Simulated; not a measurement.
Gas-phase electronic energies from the program, PBE0-D4/def2-TZVP geometries. CCSD(T)/CBS adds triple-zeta CCSD(T) − MP2 to the extrapolated MP2 energy (def2 sets, frozen cores). Functionals use def2-TZVPP. B3LYP here is the variant with VWN-RPA as its local correlation; programs differ in this. For Ge outer-core shells are correlated without core-valence functions, which leaves a few kJ/mol of doubt a bond. Scalar relativity is left out up to krypton.

Reaction (formal exchange of groups at the Si–Ge bond): `F[Si@H]1[O][Ge@H]1[SiH3]` + `C#[C][GeH3]` → `C#[C][GeH2][SiH3]` + `F[SiH]1[O][GeH2]1`

| level | ΔE (kJ/mol) | difference from CCSD(T)/CBS |
| --- | --- | --- |
| PBE-D4 | 8.7 | 0.7 |
| r2SCAN-D4 | 8.3 | 0.3 |
| PBE0-D4 | 7.6 | -0.4 |
| B3LYP-D4 | 8.9 | 0.9 |
| ωB97X-V | 6.5 | -1.5 |
| ωB97M-V | 7.0 | -1.0 |
| B2PLYP | 8.1 | 0.1 |
| PBE | 8.2 | 0.2 |
| r2SCAN | 8.2 | 0.2 |
| PBE0 | 7.2 | -0.8 |
| B3LYP | 8.1 | 0.1 |
| HF/def2-TZVPP | 6.4 | -1.6 |
| MP2/def2-TZVPP | 7.5 | -0.5 |
| SCS-MP2/def2-TZVPP | 7.4 | -0.6 |
| CCSD/def2-TZVPP | 6.9 | -1.1 |
| CCSD(T)/def2-TZVPP | 7.5 | -0.5 |
| HF/def2-QZVPP | 6.4 | -1.6 |
| MP2/def2-QZVPP | 7.8 | -0.2 |
| SCS-MP2/def2-QZVPP | 7.7 | -0.3 |
| HF/CBS(def2) | 6.4 | -1.6 |
| MP2/CBS(def2) | 8.0 | 0.0 |
| CCSD/CBS(def2) | 7.4 | -0.6 |
| CCSD(T)/CBS | 8.0 | 0 |

Largest T1 diagnostic among the species: 0.015.

CCSD(T)/CBS has its own doubt, a few kJ/mol and more with outer-core shells, so smaller differences from it don't rank the levels.

Wall times of runs on species here (7 to 10 atoms): PBE-D4/def2-TZVPP single point (4 runs), 1.6 to 3.2 s each; r2SCAN-D4/def2-TZVPP single point (4 runs), 2.7 to 7 s each; MP2/def2-QZVPP single point (4 runs), 13 to 32 s each; CCSD(T)/def2-TZVPP single point (4 runs), 23 s to 5.4 min each. They ran on 2 to 4 threads of Arm Neoverse V1 (where recorded). Some hosts were shared, so the times are rough. The program was a development build.
